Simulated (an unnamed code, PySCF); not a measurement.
Gas-phase reaction in SMILES: C[Si](C)(N)N -> C[Si](N)N + [CH3] (CH3) (the C-Si bond at the site shown breaks; other sites are not compared here)
Structures are relaxed separately at B3LYP-D3(BJ)/def2-TZVP in the unnamed code, one conformer each, not searched for the lowest. Frequencies are from the unnamed code or PySCF.

Property: bond dissociation energy (enthalpy at 298 K, with B3LYP-D3(BJ) rigid-rotor harmonic-oscillator terms), in eV. Valence correlation only, unless marked. UHF or UKS for open shells. Spin-orbit coupling is left out. No relativistic terms. Basis-set limits of correlation are two-point, X^-3; Hartree-Fock from the larger set.

Level to compare with: CCSD(T)/CBS(cc-pV(T+d)Z,cc-pV(Q+d)Z) (unnamed code), 4.08 eV. It is a level with limits of its own, and the differences hold the functionals' basis error too.

**Question.** Rank these functionals by how close they come to CCSD(T)/CBS(cc-pV(T+d)Z,cc-pV(Q+d)Z), closest first: B97M-V/def2-TZVPD (unnamed code); revPBE/def2-TZVPD (unnamed code); wB97M-V/def2-TZVPD (unnamed code).

**Answer.** wB97M-V/def2-TZVPD (range-separated hybrid meta-GGA with VV10, 4.11 eV, difference 0.03), B97M-V/def2-TZVPD (meta-GGA with VV10, 3.97 eV, difference -0.11), revPBE/def2-TZVPD (GGA, 3.50 eV, difference -0.58)
